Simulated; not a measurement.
Isolated molecules relaxed with PBE0-D4/def2-TZVP; ΔE leaves out vibrations. CBS: MP2 limit from def2 TZ/QZ plus the TZ coupled-cluster correction, frozen cores. This one scheme is used for every species. Functionals use def2-TZVPP. B3LYP here is the variant with VWN-RPA as its local correlation; programs differ in this. For Br outer-core shells are correlated without core-valence functions, which leaves a few kJ/mol of doubt a bond. Scalar relativity is left out up to krypton. Each species was taken in one conformer, which may not be the lowest.

Consider the ligand exchange at a B–S bond: `C#CSB[SiH2]C` + HBr → `C[SiH2]BBr` + `C#CS`.

`C#CSB[SiH2]C`:

```xyz
13

C     0.272   -2.001    0.433
C     1.100   -1.453    1.188
S     1.298   -0.131    2.124
B    -0.449   -0.567    1.235
Si   -0.867    0.779   -0.209
C     0.604    1.127   -1.324
H    -0.138   -2.735   -0.227
H    -1.202   -0.944    2.083
H    -1.341    2.055    0.406
H    -1.999    0.271   -1.042
H     1.440    1.534   -0.751
H     0.337    1.850   -2.098
H     0.945    0.215   -1.817
```

HBr:

```xyz
2

Br    0.383   -0.420   -0.426
H    -0.383    0.420    0.426
```

`C[SiH2]BBr`:

Cartesian coordinates in Å:
```
C 0.962 1.048 0.427
Si 0.357 -0.685 0.060
B -1.541 -0.765 -0.602
Br -2.569 0.825 -0.805
H 0.914 1.670 -0.469
H 1.995 1.035 0.781
H 0.342 1.518 1.193
H 0.438 -1.541 1.282
H 1.216 -1.335 -0.975
H -2.113 -1.771 -0.893
```

`C#CS`:

```xyz
5

C     0.326   -1.138   -0.402
C     0.182   -0.052    0.095
S     0.102    1.443    0.858
H     0.442   -2.098   -0.848
H    -1.053    1.845    0.296
```

| level | ΔE (kJ/mol) | difference from CCSD(T)/CBS |
| --- | --- | --- |
| PBE-D4 | 5.9 | 24.8 |
| r2SCAN-D4 | -2.5 | 16.4 |
| PBE0-D4 | -1.4 | 17.5 |
| B3LYP-D4 | -27.7 | -8.8 |
| ωB97X-V | -21.5 | -2.6 |
| ωB97M-V | -16.0 | 2.9 |
| B2PLYP | -27.6 | -8.7 |
| PBE | -2.6 | 16.3 |
| r2SCAN | -4.9 | 14.0 |
| PBE0 | -8.8 | 10.1 |
| B3LYP | -41.1 | -22.2 |
| HF/def2-TZVPP | -96.7 | -77.8 |
| MP2/def2-TZVPP | 5.8 | 24.7 |
| SCS-MP2/def2-TZVPP | -15.9 | 3.0 |
| CCSD/def2-TZVPP | -33.8 | -14.9 |
| CCSD(T)/def2-TZVPP | -17.9 | 1.0 |
| HF/def2-QZVPP | -95.4 | -76.5 |
| MP2/def2-QZVPP | 5.7 | 24.6 |
| SCS-MP2/def2-QZVPP | -16.5 | 2.4 |
| HF/CBS(def2) | -95.2 | -76.3 |
| MP2/CBS(def2) | 4.8 | 23.7 |
| CCSD/CBS(def2) | -34.7 | -15.8 |
| CCSD(T)/CBS | -18.9 | 0 |

Largest T1 diagnostic among the species: 0.013.

In def2-TZVPP, CCSD(T) changes the Hartree–Fock value by +78.8 kJ/mol (the triples alone add +15.9 kJ/mol) and MP2 changes it by +102.5 kJ/mol. From PBE to PBE0 (25 % exact exchange), in def2-TZVPP and without D4, ΔE moves by −6.2 kJ/mol. The D4 term adds +13.4 kJ/mol with B3LYP and +7.4 kJ/mol with PBE0; it sums over pairs of atoms, weighted by their polarisabilities, and B3LYP, whose exchange is more repulsive, gets the larger term.

CCSD(T)/CBS has its own doubt, a few kJ/mol and more with outer-core shells, so smaller differences from it don't rank the levels.

Wall-clock times of runs on species here (2 to 13 atoms): PBE-D4/def2-TZVPP single point (4 runs), 0.55 to 4.6 s each on 2 to 4 threads; B3LYP-D4/def2-TZVPP single point (4 runs), 0.55 to 9 s each on 2 to 4 threads; wB97X-V/def2-TZVPP single point (4 runs), 1.1 to 13 s each on 2 to 4 threads; PBE0-D4/def2-TZVP relaxation (4 runs), 2.5 to 74 s each on 2 to 4 threads; CCSD(T)/def2-TZVPP single point (4 runs), 0.89 s to 9.4 min each on 2 to 4 threads; CCSD(T)/def2-QZVPP single point (2 runs), 6.5 s to 2.2 min each on 2 threads. They ran on various AMD EPYC and Intel Xeon processors (where recorded). Some hosts were shared, and the program was a development build.
